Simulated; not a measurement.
Results of a calculation; reference values are marked as such.
Dispersion coefficients C6 (hartree bohr^6) between ground-configuration atoms and ions, from the Casimir-Polder integral (3/pi) of alpha_A(iw) alpha_B(iw). Code: a radial shooting solver on a logarithmic mesh with Libxc functionals. Model: scalar-relativistic Kohn-Sham, LB94 model potential, spin-polarised, spherical densities, finite nucleus; open shells are filled with parallel spins first (spin-orbit coupling, left out, can overturn this in heavy ions); Fermi nuclear charge, rms radius of each element as measured or else 0.836 A^(1/3) + 0.57 fm. Response by self-consistent Sternheimer equations with the Hartree and adiabatic LDA kernel, the relativistic mass of each level held fixed and spin-orbit coupling left out. For heavy and open-shell atoms this level of theory can miss by tens of per cent.

| C6 | Rf | Cm2+ | Ac3+ | Ga | Fm+ | Hf+ | Ag+ | Xe | Db |
|---|---|---|---|---|---|---|---|---|---|
| Rf | 832.4 |  |  |  |  |  |  |  |  |
| Cm2+ | 236.2 | 87.62 |  |  |  |  |  |  |  |
| Ac3+ | 219.8 | 83.27 | 79.60 |  |  |  |  |  |  |
| Ga | 510.1 | 140.9 | 131.0 | 313.6 |  |  |  |  |  |
| Fm+ | 490.4 | 149.7 | 140.0 | 298.7 | 294.5 |  |  |  |  |
| Hf+ | 571.9 | 165.3 | 154.5 | 350.4 | 338.7 | 394.6 |  |  |  |
| Ag+ | 190.6 | 69.92 | 66.64 | 114.1 | 120.3 | 133.7 | 56.02 |  |  |
| Xe | 466.4 | 150.6 | 143.1 | 283.5 | 283.8 | 325.3 | 122.0 | 284.1 |  |
| Db | 774.8 | 225.9 | 211.2 | 474.1 | 459.6 | 534.2 | 182.6 | 442.0 | 724.0 |

Static polarisabilities (bohr^3): Rf ([Rn] 5f14 6d2 7s2) 70.01, Cm2+ ([Rn] 5f8) 12.20, Ac3+ ([Rn]) 10.04, Ga ([Ar] 3d10 4s2 4p1) 42.20, Fm+ ([Rn] 5f12 7s1) 35.93, Hf+ ([Xe] 4f14 5d1 6s2) 42.59, Ag+ ([Kr] 4d10) 9.385, Xe ([Xe]) 27.03, Db ([Rn] 5f14 6d3 7s2) 59.37. The combination rule 2 Ca Cb / ((alpha_b/alpha_a) Ca + (alpha_a/alpha_b) Cb) gives 321.2 for Hf+-Xe, against 325.3 from the integral.

Time and hardware: 9 timed runs behind this took 0.85 to 5.2 s of wall time each (median 1.7 s), on one thread (processor not recorded).
